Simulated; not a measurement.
Species: No I. Configuration: [Rn] 5f14 7s2 (the NIST ground configuration).

Method: Dirac Kohn-Sham, LDA (Slater exchange, Perdew-Wang correlation), spin-unpolarised, spherical densities, point nucleus; computed with a radial shooting solver on a logarithmic mesh with Libxc functionals.

Energy parts (hartree):
total: -36794.1342
kinetic: 48490.8493
electron-nucleus: -98238.0518
Hartree: 13519.1998
exchange-correlation: -566.1316

Orbitals (lengths in bohr, moments of r in powers of bohr):
orbital,occ.,eigenvalue (hartree),<r^4>,<1/r>,small-component weight
1s1/2,2,-5508.390,1.098e-07,151.3,1.64e-01
2s1/2,2,-1071.496,0.00001407,39.19,3.94e-02
2p1/2,2,-1035.958,7.778e-06,38.97,3.96e-02
2p3/2,4,-797.3445,0.00001800,25.71,3.18e-02
3s1/2,2,-278.8290,0.0005012,14.01,1.37e-02
3p1/2,2,-262.8005,0.0004171,13.87,1.37e-02
3p3/2,4,-206.3415,0.0007657,10.34,1.14e-02
3d3/2,4,-182.2643,0.0004711,10.24,1.13e-02
3d5/2,6,-171.6115,0.0005554,9.620,1.07e-02
4s1/2,2,-74.95539,0.009702,5.996,5.18e-03
4p1/2,2,-67.55255,0.009635,5.870,5.07e-03
4p3/2,4,-52.07985,0.01646,4.658,4.18e-03
4d3/2,4,-40.73195,0.01626,4.490,3.96e-03
4d5/2,6,-38.02536,0.01868,4.269,3.76e-03
4f5/2,6,-23.05534,0.01692,4.037,3.42e-03
4f7/2,8,-22.29437,0.01806,3.955,3.34e-03
5s1/2,2,-17.32176,0.1544,2.734,1.84e-03
5p1/2,2,-14.23784,0.1772,2.616,1.73e-03
5p3/2,4,-10.13658,0.3089,2.145,1.38e-03
5d3/2,4,-5.71643,0.4676,1.926,1.15e-03
5d5/2,6,-5.11696,0.5501,1.835,1.07e-03
6s1/2,2,-2.34809,3.866,1.125,4.39e-04
6p1/2,2,-1.43135,6.414,0.9930,3.48e-04
6p3/2,4,-0.82160,15.38,0.7800,2.26e-04
5f5/2,6,-0.26091,4.500,1.301,5.83e-04
5f7/2,8,-0.17507,6.187,1.252,5.46e-04
7s1/2,2,-0.16041,399.5,0.3382,3.94e-05

The highest occupied level is 7s1/2 at -4.365 eV. The density falls to 0.001 e/bohr^3 at r = 4.93 bohr.

Time and hardware: the calculation behind this took 0.32 s on one thread (processor not recorded).
